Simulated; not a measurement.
Mn(S2COMe)3 (C₆H₉MnO₃S₆), 25 atoms. Hardware: 2 threads of AMD EPYC 7R13 on a shared host and a share (18 GiB) of an NVIDIA H100 80GB HBM3.

The 6-31G sets use Cartesian d functions. Single mean-field runs in def2-TZVP are fitted with def2-universal-jkfit.

**Question.** How many basis functions does each of these runs have, and roughly what does it cost? PBE with 5 % exact exchange/def2-SVP, charge 0 singlet, energy, from earlier orbitals; B3LYP-D4/6-31G, charge 0 triplet, energy; PBE with 35 % exact exchange/def2-SVP, charge 0 quintet, energy, from earlier orbitals; r2SCANh-D4/def2-TZVP, charge 1 quartet at the geometry of the charge 0 quintet, energy, from earlier orbitals; PBE-D4/def2-TZVP, charge 0 triplet, energy, from earlier orbitals; r2SCAN-D4/def2-TZVP, charge 0 singlet, energy, from earlier orbitals; revPBE-D4/def2-TZVP, charge 0 singlet, energy, from earlier orbitals; PBE-D4/def2-SVP, charge 0 quintet, energy, from earlier orbitals; HF/6-31G, charge 0 quintet, energy; PBE-D4/def2-SVP, charge 0 quintet, energy with a search over starts; revPBE-D4/def2-TZVP, charge 0 quintet, energy, from earlier orbitals; CAM-B3LYP-D4/def2-TZVP, charge 0 quintet, energy, from earlier orbitals.

**Answer.** Other jobs shared the machine, so times can vary by a factor of up to 3. A dash marks memory too small to be measured apart from the calling script's.

| run | functions | fitting or Cholesky vectors | wall time | peak host memory (GiB) |
| --- | --- | --- | --- | --- |
| HF/6-31G, charge 0 quintet, energy | 206 | 2389 | 3 s | – |
| revPBE-D4/def2-TZVP, charge 0 singlet, energy, from earlier orbitals | 600 | 1875 | 3.3 s | – |
| PBE with 5 % exact exchange/def2-SVP, charge 0 singlet, energy, from earlier orbitals | 310 | 3055 | 3.6 s | – |
| PBE with 35 % exact exchange/def2-SVP, charge 0 quintet, energy, from earlier orbitals | 310 | 3054 | 4.5 s | 1.1 |
| r2SCAN-D4/def2-TZVP, charge 0 singlet, energy, from earlier orbitals | 600 | 1875 | 4.6 s | 1.1 |
| PBE-D4/def2-SVP, charge 0 quintet, energy, from earlier orbitals | 310 | 3556 | 4.6 s | 1.1 |
| revPBE-D4/def2-TZVP, charge 0 quintet, energy, from earlier orbitals | 600 | 1875 | 4.8 s | 1.1 |
| PBE-D4/def2-TZVP, charge 0 triplet, energy, from earlier orbitals | 600 | 1875 | 6.5 s | 1.2 |
| CAM-B3LYP-D4/def2-TZVP, charge 0 quintet, energy, from earlier orbitals | 600 | 1875 | 7.5 s | 1.2 |
| r2SCANh-D4/def2-TZVP, charge 1 quartet at the geometry of the charge 0 quintet, energy, from earlier orbitals | 600 | 1875 | 9 s | 1.3 |
| PBE-D4/def2-SVP, charge 0 quintet, energy with a search over starts | 310 | 3556 | 9.5 s | 1.1 |
| B3LYP-D4/6-31G, charge 0 triplet, energy | 206 | 2389 | 13 s | – |
